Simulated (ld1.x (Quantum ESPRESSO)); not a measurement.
**titanium: ultrasoft pseudisation with PBE, scalar-relativistic reference atom.**

* Element: titanium
* Generator: ld1.x (Quantum ESPRESSO) 7.5
* Type: ultrasoft
* Functional: PBE
* Relativity: scalar-relativistic
* Frozen core: [Ne]
* Valence charge: 12
* Reference configuration: 3s2 3p6 3d2 4s2 4p0
* Partial waves: 3s (bound): rcut 1.50, rcutus 1.70 bohr; 4s (bound): rcut 1.50, rcutus 1.70 bohr; 3p (bound): rc 1.50 bohr; 4p (bound, empty): rc 1.50 bohr; 3d (bound): rcut 2.05, rcutus 2.85 bohr; 3d channel at 1.15 Ry: rcut 2.05, rcutus 2.85 bohr
* Local potential: all-electron potential smoothed inside 1.80 bohr (lloc = -1)
* Core correction: none
* Augmentation charge: PSQ, inside the norm-conserving radii

Question: Does the generator finish with these settings?

Answer: Yes, a potential is produced.

Question: Is the overlap operator S = 1 + Σ q|β⟩⟨β| positive definite (Bessel basis up to 400 Ry)?

Answer: No: its lowest eigenvalue is -0.098, in the s channel, so the generalised eigenproblem breaks down once the basis is large enough.

Its largest configuration-test error is -74 meV (3s2 3p6 3d2 4s0 4p0). Test run stopped at test 4 of 7 (negative rho), 2 before it not solved. Not counted: 3s2 3p6 3d2 4s1 4p0 (pseudo-atom not self-consistent, printed error -939 eV); 3s2 3p6 3d1 4s0 4p0 (solver errors, printed error -883 eV).

A Bessel basis up to 400 Ry misses an occupied level by 0.03 Ry, so cutoffs and ghosts were not judged. Its overlap operator is not positive definite in a basis up to 400 Ry (lowest eigenvalue s -0.10), so the file is unfit for use: the generalised eigenproblem breaks down once the basis is large enough, and its test numbers describe a broken file.

Timing: the run behind this took 1.9 s of wall time on one thread (processor not recorded).
